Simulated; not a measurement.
Results of a calculation; reference values are marked as such.
Isoelectronic series with 76 electrons, all held in the configuration [Xe] 4f14 5d6 6s2, which need not be the ground one along the series. Code: a radial shooting solver on a logarithmic mesh with Libxc functionals. Model: scalar-relativistic Kohn-Sham, PBE, spin-polarised, spherical densities, point nucleus; open shells are filled with parallel spins first (spin-orbit coupling, left out, can overturn this in heavy ions). Total energies (hartree) and orbital eigenvalues (eV):

ion,E (hartree),5d down,6s down
Os,-17253.9427,-4.7891,-5.3616
Pt2+,-18412.1839,-29.3842,-23.8847
Hg4+,-19617.6529,-61.8892,-48.2076
Pb6+,-20871.1362,-100.7736,-77.3759
Po8+,-22173.5824,-145.3865,-110.9989
Rn10+,-23526.0711,-195.3766,-148.8819
Ra12+,-24929.8084,-250.5280,-190.9237
Th14+,-26386.1328,-310.6974,-237.0773
U16+,-27896.5275,-375.7848,-287.3311
Pu18+,-29462.6367,-445.7176,-341.6997
Cf22+,-32769.5196,-599.9197,-462.9428
Fm24+,-34514.6149,-684.1185,-529.9428
No26+,-36324.1463,-773.0163,-601.3077
Rf28+,-38201.0300,-866.5956,-677.1442
Sg30+,-40148.5961,-964.8434,-757.5792
Hs32+,-42170.6802,-1067.750,-842.7615
Ds34+,-44271.7426,-1175.307,-932.8667
Cn36+,-46457.0290,-1287.509,-1028.101
Fl38+,-48732.7894,-1404.350,-1128.711
Lv40+,-51106.5847,-1525.826,-1234.990
Og42+,-53587.7269,-1651.929,-1347.297

Estimate the row of Cm20+.

Answer. E (hartree) -31086.2880; 5d down -520.4426; 6s down -400.2189.

Time and hardware: 22 timed runs behind this needed 0.27 to 0.3 s of wall time each (median 0.3 s), on one thread (processor not recorded).
